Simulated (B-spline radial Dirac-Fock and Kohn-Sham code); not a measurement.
Cross section and asymmetry of the 5p1/2 subshell of Ra⁷⁺

System: radium as Ra⁷⁺, configuration [Xe] 4f14 5d10 6s2 6p1. The computed 5p1/2 threshold is 289.0 eV; without correlation, outer thresholds are uncertain by 1 to 2 eV. With an open shell the threshold is an average over the terms of the final ion.

Calculated with a radial atomic solver, using Dirac-Hartree-Slater photoionisation with all multipoles and Dirac-Fock thresholds. Interchannel coupling and autoionising resonances are not included, so magnitudes near threshold are approximate.

```tsv
kinetic energy (eV)	σ (Mb)	β
1.5	0.0735	0.75
1.9	0.0733	0.74
2.3	0.0729	0.73
2.9	0.0725	0.72
3.7	0.0720	0.70
4.6	0.0714	0.68
5.7	0.0706	0.65
7.2	0.0696	0.62
9.0	0.0685	0.59
11.2	0.0671	0.55
14.0	0.0654	0.51
17.5	0.0634	0.46
21.9	0.0612	0.40
27.4	0.0587	0.33
34.2	0.0557	0.26
42.8	0.0523	0.18
53.5	0.0486	0.10
66.9	0.0447	0.02
83.7	0.0407	-0.04
104.7	0.0368	-0.08
130.9	0.0330	-0.08
163.6	0.0296	-0.02
204.6	0.0266	0.08
255.8	0.0241	0.24
319.9	0.0217	0.43
400.0	0.0193	0.65
```

The cross section shows no minimum in this range. It is largest at the lowest energy, 0.0735 Mb. β ranges from -0.08 (at 104.7 eV) to 0.75.

Run: 7.7 s of CPU time on 1 thread of Neoverse-V1 (shared host), peak memory 0.42 GiB.
